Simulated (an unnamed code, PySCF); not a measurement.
Constitutional and geometric isomers with formula CH7B2N. Isolated molecules, 0 K electronic values unless said otherwise. One relaxed conformer stands for each flexible species; it need not be the lowest. Strings in code marks are SMILES.

Quantity: electronic energy of isomers of CH7B2N relative to `BNBC` (B–N–B–C torsion 180°), in eV.

Level 1: frozen-core MP2/cc-pVTZ // B3LYP-D3(BJ)/def2-TZVP (unnamed code)
Level 2: PBE/6-31G* // B3LYP-D3(BJ)/def2-TZVP (PySCF)
Level 3: frozen-core MP2/6-31G* // B3LYP-D3(BJ)/def2-TZVP (PySCF)
Level 4: HF/3-21G // B3LYP-D3(BJ)/def2-TZVP (PySCF)

```csv
species,level 1,level 2,level 3,level 4
`BC(B)N`,3.40,3.24,3.49,4.01
`BN(B)C`,0.87,0.74,0.73,0.97
`CBBN` (C–B–B–N torsion 93°),1.45,1.39,1.57,1.57
`BCNB`,1.97,1.82,1.93,2.18
`BCBN`,0.98,1.03,1.08,1.19
`BBNC`,2.24,2.02,2.21,2.34
`BBCN`,3.84,3.60,3.90,4.18
```
